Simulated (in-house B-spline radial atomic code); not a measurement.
Whole-atom quantities along the 72-electron series, configuration 1s2 2s2 2p6 3s2 3p6 3d10 4s2 4p6 4d10 4f14 5s2 5p6 5d3/2(4). Breit and QED terms are first order and not part of the total energy; the density at the nucleus is averaged over the nuclear charge. Computed with an all-electron radial atomic-structure program (B-spline basis): Dirac-Hartree-Fock, jj configuration that fills j = l - 1/2 first, finite nuclei.

```
  ion   Z  E/Z² (Eh)  Σ<r²> (bohr²)  n(0)/Z³ (bohr⁻³)  Lamb diamagnetic shielding (ppm)  repulsion over attraction  Breit energy (eV)  self-energy (eV)  vacuum polarisation (eV)
  W2+  74    -2.9502         41.278            3.2259                              9671                    0.14811              458.8            381.08                   -68.683
 Re3+  75          ?              ?                 ?                                 ?                          ?                  ?                 ?                         ?
 Os4+  76    -2.9896         32.336            3.4867                           10077.9                    0.14585             503.67             422.5                   -78.367
 Ir5+  77    -3.0092         29.384            3.6358                           10283.9                    0.14462             527.32             444.6                   -83.676
 Pt6+  78          ?              ?                 ?                                 ?                          ?                  ?                 ?                         ?
 Au7+  79    -3.0481         24.911            3.9452                           10701.5                    0.14206              577.1            491.78                   -95.291
 Hg8+  80    -3.0675         23.146            4.1094                           10913.4                    0.14074             603.28            516.95                   -101.64
 Tl9+  81    -3.0869         21.603             4.288                           11127.7                     0.1394             630.35            543.24                    -108.4
Pb10+  82    -3.1062         20.238            4.4716                           11344.4                    0.13804             658.33            570.69                   -115.57
Bi11+  83    -3.1254          19.02            4.6674                           11563.7                    0.13667             687.26            599.35                   -123.19
Po12+  84    -3.1446         17.925            4.8655                           11785.6                     0.1353             717.14            629.28                   -131.28
At13+  85          ?              ?                 ?                                 ?                          ?                  ?                 ?                         ?
Rn14+  86     -3.183         16.033            5.2737                           12237.7                    0.13253             779.88             693.1                   -148.96
Fr15+  87    -3.2022         15.209            5.5226                           12468.5                    0.13114             812.81            727.14                    -158.7
```

(1) Fill in the row of Re3+.

(2) Fill in the row of Pt6+.

(3) Fill in the row of At13+.

(4) With what power of Z does the column «Breit energy (eV)» change over this range?

Answers

(1) E/Z² (Eh): -2.9699; Σ<r²> (bohr²): 36.096; n(0)/Z³ (bohr⁻³): 3.3573; Lamb diamagnetic shielding (ppm): 9873.76; repulsion over attraction: 0.14702; Breit energy (eV): 480.84; self-energy (eV): 401.34; vacuum polarisation (eV): -73.384.

(2) E/Z² (Eh): -3.0287; Σ<r²> (bohr²): 26.959; n(0)/Z³ (bohr⁻³): 3.7845; Lamb diamagnetic shielding (ppm): 10491.6; repulsion over attraction: 0.14336; Breit energy (eV): 551.78; self-energy (eV): 467.68; vacuum polarisation (eV): -89.305.

(3) E/Z² (Eh): -3.1639; Σ<r²> (bohr²): 16.934; n(0)/Z³ (bohr⁻³): 5.1024; Lamb diamagnetic shielding (ppm): 12010.5; repulsion over attraction: 0.13391; Breit energy (eV): 748.02; self-energy (eV): 660.52; vacuum polarisation (eV): -139.93.

(4) A fit of the logarithm of its size against log Z from Z = 74 to 87 has slope 3.53.

Cost: 14 timed runs behind this took 0.87 to 1.6 s of wall time each (median 1.2 s), on one thread (processor not recorded).
